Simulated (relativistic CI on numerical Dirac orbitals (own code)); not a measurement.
Energy levels of Ds¹⁵⁺

Computed by Dirac-Coulomb-Breit CI, separate exchange-only KLI orbitals for each configuration, a model potential for QED, unscaled Slater integrals (own radial code, finite nucleus).

Configurations in the expansion (outside the closed core [Xe] 4f14): 5d10 5f9 6s2 6p6, 5d10 5f11 6s2 6p4, 5d10 5f10 6s2 6p5, 5d10 5f11 6p6, 5d10 5f10 6s 6p6, 5d10 5f11 6s 6p5, 5d10 5f10 6s2 6p4 7s, 5d10 5f10 6s 6p5 7s, 5d9 5f10 6s2 6p6, 5d10 5f10 6p6 7s, 5d9 5f11 6s 6p6, 5d10 5f7 6s2 6p6 7s2. Levels of other configurations are missing.

```tsv
No.	Configuration	Term	J	E (eV)	%	Next component (%)	jj configuration (%)
1	5d10 5f11 6s2 6p4	6K°	19/2	0.0000	60	35 4L°	5f7/2^5 6p3/2^2 (93)
2	5d10 5f11 6s2 6p4	4K°	17/2	1.1899	48	34 6I°	5f7/2^5 6p3/2^2 (89)
3	5d10 5f11 6s2 6p4	4I°	15/2	1.6805	51	15 2K°	5f7/2^5 6p3/2^2 (92)
4	5d10 5f11 6s2 6p4	4H°	13/2	1.8996	45	22 2I°	5f7/2^5 6p3/2^2 (96)
5	5d10 5f11 6s2 6p4	2H°	11/2	2.5602	29	28 4G°	5f7/2^5 6p3/2^2 (92)
6	5d10 5f11 6s2 6p4	4I°	15/2	2.9817	46	30 6H°	5f7/2^5 6p3/2^2 (96)
7	5d10 5f11 6s2 6p4	4H°	13/2	2.9948	42	20 2I°	5f7/2^5 6p3/2^2 (94)
8	5d10 5f11 6s2 6p4	2F°	7/2	3.0619	27	22 2G°	5f7/2^5 6p3/2^2 (97)
9	5d10 5f11 6s2 6p4	4G°	11/2	3.4082	38	21 2H°	5f7/2^5 6p3/2^2 (92)
10	5d10 5f11 6s2 6p4	4F°	9/2	3.4146	30	26 2G°	5f7/2^5 6p3/2^2 (96)
11	5d10 5f11 6s2 6p4	4H°	13/2	3.9654	38	20 2I°	5f7/2^5 6p3/2^2 (87)
12	5d10 5f11 6s2 6p4	2D°	5/2	4.1389	25	22 4P°	5f7/2^5 6p3/2^2 (97)
13	5d10 5f11 6s2 6p4	2P°	1/2	4.4267	38	27 4P°	5f7/2^5 6p3/2^2 (98)
14	5d10 5f11 6s2 6p4	4F°	9/2	4.4820	29	25 2G°	5f7/2^5 6p3/2^2 (93)
15	5d10 5f11 6s2 6p4	4D°	7/2	4.8402	30	22 2F°	5f7/2^5 6p3/2^2 (92)
16	5d10 5f11 6s2 6p4	4G°	11/2	4.9623	29	25 2H°	5f7/2^5 6p3/2^2 (87)
17	5d10 5f11 6s2 6p4	2D°	5/2	4.9968	25	23 2F°	5f7/2^5 6p3/2^2 (94)
18	5d10 5f11 6s2 6p4	2F°	7/2	5.0738	26	20 2G°	5f7/2^5 6p3/2^2 (86)
19	5d10 5f11 6s2 6p4	2P°	3/2	5.1109	24	22 2D°	5f7/2^5 6p3/2^2 (95)
20	5d10 5f11 6s2 6p4	4I°	15/2	5.3054	63	14 2K°	5f7/2^5 6p3/2^2 (74)
21	5d10 5f11 6s2 6p4	6K°	17/2	6.0342	41	29 4L°	5f5/2^5 5f7/2^6 6p3/2^2 (95)
22	5d10 5f11 6s2 6p4	4F°	9/2	6.3280	28	27 2G°	5f7/2^5 6p3/2^2 (85)
23	5d10 5f11 6s2 6p4	6I°	15/2	6.4412	33	26 4K°	5f5/2^5 5f7/2^6 6p3/2^2 (87)
24	5d10 5f11 6s2 6p4	2H°	11/2	6.4733	28	26 4G°	5f7/2^5 6p3/2^2 (70)
25	5d10 5f11 6s2 6p4	2D°	5/2	6.5160	26	16 4P°	5f7/2^5 6p3/2^2 (86)
26	5d10 5f11 6s2 6p4	2F°	7/2	6.5293	28	24 4D°	5f7/2^5 6p3/2^2 (83)
27	5d10 5f11 6s2 6p4	4I°	13/2	6.7818	27	18 6I°	5f5/2^5 5f7/2^6 6p3/2^2 (91)
28	5d10 5f11 6s2 6p4	4F°	9/2	6.8288	34	19 2G°	5f7/2^5 6p3/2^2 (78)
29	5d10 5f11 6s2 6p4	2D°	3/2	7.0793	21	21 2P°	5f7/2^5 6p3/2^2 (87)
30	5d10 5f11 6s2 6p4	4H°	9/2	7.3037	32	24 4G°	5f5/2^5 5f7/2^6 6p3/2^2 (91)
31	5d10 5f11 6s2 6p4	4H°	11/2	7.4230	25	19 6H°	5f5/2^5 5f7/2^6 6p3/2^2 (84)
32	5d10 5f11 6s2 6p4	2P°	1/2	7.6876	38	21 4D°	5f7/2^5 6p3/2^2 (82)
33	5d10 5f11 6s2 6p4	2P°	3/2	7.7994	30	18 2D°	5f7/2^5 6p3/2^2 (77)
34	5d10 5f11 6s2 6p4	2G°	9/2	8.1324	29	24 4F°	5f7/2^5 6p3/2^2 (61)
35	5d10 5f11 6s2 6p4	2D°	5/2	8.1562	30	20 2F°	5f7/2^5 6p3/2^2 (75)
36	5d10 5f11 6s2 6p4	4F°	9/2	8.2708	21	18 6F°	5f5/2^5 5f7/2^6 6p3/2^2 (80)
37	5d10 5f11 6s2 6p4	4D°	7/2	8.2730	21	13 4G°	5f5/2^5 5f7/2^6 6p3/2^2 (92)
38	5d10 5f11 6s2 6p4	6G°	13/2	8.3812	22	19 2I°	5f5/2^5 5f7/2^6 6p3/2^2 (96)
39	5d10 5f11 6s2 6p4	4G°	11/2	8.3959	21	16 4I°	5f5/2^5 5f7/2^6 6p3/2^2 (76)
40	5d10 5f11 6s2 6p4	6H°	13/2	8.5403	26	24 4I°	5f5/2^5 5f7/2^6 6p3/2^2 (94)
41	5d10 5f11 6s2 6p4	4I°	15/2	8.7045	31	29 6H°	5f5/2^5 5f7/2^6 6p3/2^2 (86)
42	5d10 5f11 6s2 6p4	2F°	7/2	8.7315	22	19 4F°	5f7/2^5 6p3/2^2 (66)
43	5d10 5f11 6s2 6p4	4G°	5/2	8.7648	24	16 4D°	5f5/2^5 5f7/2^6 6p3/2^2 (93)
44	5d10 5f11 6s2 6p4	6G°	11/2	8.8072	25	20 4G°	5f5/2^5 5f7/2^6 6p3/2^2 (66)
45	5d10 5f11 6s2 6p4	6P°	7/2	8.9003	29	19 4D°	5f5/2^5 5f7/2^6 6p3/2^2 (90)
```

Energies count from the lowest computed level; ° marks odd parity. Filled j subshells are mostly left out of the jj labels.

The mean weight of the leading LS term, summed over parents, in these 45 levels is 32 %, and that of the leading jj configuration (from the same eigenvectors) 87 %, so jj coupling describes them better and the LS labels are nominal.

At this charge energies of transitions that change n are usually good to better than 1 %, and those within a shell (Δn = 0) to a few per cent. Terms inside the open d or f shell come out 10 to 20 % too wide with unscaled integrals. Levels and lines within the n = 5 or 6 shells can be off by up to 10 % or somewhat more, and those that change n by about 2 %, since core polarisation is missing. The computed lowest level isn't the tabulated ground level, which NIST ASD gives as 5f9 6H°15/2.

LS names give the leading component of a level, which can be under half, so a name can repeat, a term be missing and a line seem to break the LS rules.

The run behind this needed 20 s (wall time) on one thread (processor not recorded).
